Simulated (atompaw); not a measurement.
## Logarithmic derivatives: La (Z = 57), PAW (atompaw)

| Quantity | Value |
| --- | --- |
| Element | lanthanum (La) |
| Generator | atompaw 4.2.0.5 |
| Type | PAW |
| Functional | PBE |
| Relativity | scalar-relativistic |
| Frozen core | [Kr] 4d10 |
| Valence charge | 11 |
| Reference configuration | 4f0 5s2 5p6 5d1 6s1 6p0 (charge +1) |
| Partial waves | 5s (bound): rc 2.95 bohr; 6s (bound): rc 3.00 bohr; 5p (bound): rc 3.00 bohr; 6p (bound, empty): rc 3.00 bohr; 5d (bound): rc 3.00 bohr; 5d channel at 1.5 Ry: rc 3.00 bohr; 4f (bound, empty): rc 2.05 bohr; 4f channel at 2.35 Ry: rc 2.05 bohr |
| Local potential | ultrasoft scheme with l = 4 at 0 Ry, radius 2.70 bohr |
| Core correction | smooth core density matched at 1.55 bohr |
| Augmentation charge | besselshape compensation charge, radius 2.85 bohr; PAW radius 3.00 bohr; waves and projectors: custom polynom2 7 10 vanderbiltortho |

The phase is arctan(r·u′/u) with u = r·R(r), unwrapped; energies in Ry, scanned from -5 to 5 Ry. A pole is an energy at which the radial function vanishes at the test radius. The pseudo phase is shifted by a multiple of π to meet the all-electron one at the reference energy, and phase errors are pseudo minus all-electron; the curves can meet again beyond the range given. Levels narrower than the energy grid can be missing from the lists of poles.

For each channel, where are the poles, and over which energies does the pseudopotential scatter like the atom?

```tsv
channel	radius (bohr)	reference energy (Ry)	poles, all-electron	poles, pseudo	unbroken range about the reference energy with phases within 0.05 rad	phase error 1 Ry above the reference energy (rad)
s	3.00	-0.61	-3.19, 2.51	-3.19, 1.60, 4.44	below 1.0	-0.036
p	3.00	-0.40	-1.83, 3.73	-1.83, 3.48	below 4.1	+0.009
d	3.00	-0.63	0.21	0.21	below 2.6	+0.001
f	3.00	-0.75	-0.68, 2.82	-0.68, 2.85	below 0.1	+0.066
```

Phases in the d channel:

```
E (Ry)  all-electron  pseudo
 -5.00         1.408   1.410
 -4.52         1.398   1.400
 -4.04         1.385   1.387
 -3.56         1.369   1.371
 -3.08         1.347   1.349
 -2.60         1.317   1.319
 -2.12         1.268   1.270
 -1.64         1.174   1.176
 -1.16         0.901   0.903
 -0.68        -0.574  -0.574
 -0.20        -1.405  -1.405
  0.28        -1.589  -1.588
  0.76        -1.687  -1.686
  1.24        -1.777  -1.777
  1.72        -1.907  -1.906
  2.20        -2.196  -2.190
  2.68        -3.193  -3.129
  3.16        -4.165  -4.120
  3.64        -4.442  -4.415
  4.12        -4.556  -4.535
  4.60        -4.620  -4.602
```

The atompaw run behind this took 12 s of wall time on one thread (processor not recorded).
